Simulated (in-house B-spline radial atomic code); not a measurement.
Ionisation energies along the 68-electron series, configuration [Xe] 4f14, as differences of self-consistent energies. Dirac energy differences include first-order Breit, QED and recoil terms. NIST's values go from ground level to ground level; the uncertainty of those that are theory runs from under 0.1 % in few-electron ions to several per cent in heavy many-electron ones. Computed with a radial B-spline atomic code at the basis-set limit: Dirac-Hartree-Fock, average of the configuration, finite nuclei.

For ions that NIST doesn't list, the configuration is carried over from the isoelectronic series.

| ion | configuration after | ionisation energy (eV) | IE/(q+1)² (eV) | Breit and QED recoil part (eV) | tabulated value (eV) | tabulated kind | computed minus tabulated (eV) |
| --- | --- | --- | --- | --- | --- | --- | --- |
| U24+ | [Kr] 4d10 4f14 5s2 5p5 | 739.3 | 1.1829 | -0.92794 | 730 | tabulated theory | 9.3 |
| Np25+ | [Kr] 4d10 4f14 5s2 5p5 | 785.8 | 1.1624 | -0.99952 | 770 | tabulated theory | 15.8 |
| Pu26+ | [Kr] 4d10 4f14 5s2 5p5 | 833.6 | 1.1434 | -1.0747 | 820 | tabulated theory | 13.6 |
| Am27+ | [Kr] 4d10 4f14 5s2 5p5 | 882.7 | 1.1259 | -1.1537 | 870 | tabulated theory | 12.7 |
| Cm28+ | [Kr] 4d10 4f14 5s2 5p5 | 933.1 | 1.1095 | -1.2365 | 910 | tabulated theory | 23.1 |
| Bk29+ | [Kr] 4d10 4f14 5s2 5p5 | 984.8 | 1.0943 | -1.3233 | 960 | tabulated theory | 24.8 |
| Cf30+ | [Kr] 4d10 4f14 5s2 5p5 | 1037.9 | 1.0801 | -1.4143 | 1010 | tabulated theory | 27.9 |
| Es31+ | [Kr] 4d10 4f14 5s2 5p5 | 1092.4 | 1.0668 | -1.5096 | 1060 | tabulated theory | 32.4 |
| Fm32+ | [Kr] 4d10 4f14 5s2 5p5 | ? | ? | ? | ? | tabulated theory | ? |
| Md33+ | [Kr] 4d10 4f14 5s2 5p5 | ? | ? | ? | ? | tabulated theory | ? |
| No34+ | [Kr] 4d10 4f14 5s2 5p5 | 1263.8 | 1.0317 | -1.8227 | 1220 | tabulated theory | 43.8 |
| Lr35+ | [Kr] 4d10 4f14 5s2 5p5 | 1323.7 | 1.0213 | -1.9367 | 1280 | tabulated theory | 43.7 |
| Rf36+ | [Kr] 4d10 4f14 5s2 5p5 | 1384.9 | 1.0117 | -2.0559 | - | - | - |
| Db37+ | [Kr] 4d10 4f14 5s2 5p5 | 1447.6 | 1.0025 | -2.1804 | - | - | - |
| Sg38+ | [Kr] 4d10 4f14 5s2 5p5 | 1511.7 | 0.99391 | -2.3105 | - | - | - |
| Bh39+ | [Kr] 4d10 4f14 5s2 5p5 | ? | ? | ? | - | - | - |
| Hs40+ | [Kr] 4d10 4f14 5s2 5p5 | 1644.2 | 0.97813 | -2.588 | - | - | - |
| Mt41+ | [Kr] 4d10 4f14 5s2 5p5 | 1712.7 | 0.97091 | -2.7359 | - | - | - |
| Ds42+ | [Kr] 4d10 4f14 5s2 5p5 | 1782.6 | 0.96408 | -2.8902 | - | - | - |
| Rg43+ | [Kr] 4d10 4f14 5s2 5p5 | 1854.0 | 0.95764 | -3.0511 | - | - | - |
| Cn44+ | [Kr] 4d10 4f14 5s2 5p5 | 1926.9 | 0.95156 | -3.2187 | - | - | - |
| Fl46+ | [Kr] 4d10 4f14 5s2 5p5 | 2077.4 | 0.94042 | -3.5749 | - | - | - |
| Mc47+ | [Kr] 4d10 4f14 5s2 5p5 | 2155.0 | 0.93531 | -3.7638 | - | - | - |
| Lv48+ | [Kr] 4d10 4f14 5s2 5p5 | 2234.1 | 0.93051 | -3.9601 | - | - | - |
| Ts49+ | [Kr] 4d10 4f14 5s2 5p5 | 2315.0 | 0.92598 | -4.1641 | - | - | - |
| Og50+ | [Kr] 4d10 4f14 5s2 5p5 | 2397.4 | 0.92173 | -4.3759 | - | - | - |

Q: Fill in the row of Fm32+.

A: ionisation energy (eV): 1148.1; IE/(q+1)² (eV): 1.0543; Breit and QED recoil part (eV): -1.6093; tabulated value (eV): 1110; computed minus tabulated (eV): 38.1.

Q: Fill in the row of Md33+.

A: ionisation energy (eV): 1205.3; IE/(q+1)² (eV): 1.0426; Breit and QED recoil part (eV): -1.7136; tabulated value (eV): 1160; computed minus tabulated (eV): 45.3.

Q: Fill in the row of Bh39+.

A: ionisation energy (eV): 1577.3; IE/(q+1)² (eV): 0.98579; Breit and QED recoil part (eV): -2.4462.

Where a p, d or f electron is removed, the computed value is a mean over both j, so part of the spin-orbit splitting enters the gap to the tabulated one, beside averaging over terms, missing correlation and the tabulated value's own uncertainty.

Time and hardware: 52 timed runs behind this took 0.49 to 2.1 s of wall time each (median 1 s), on one thread (processor not recorded).
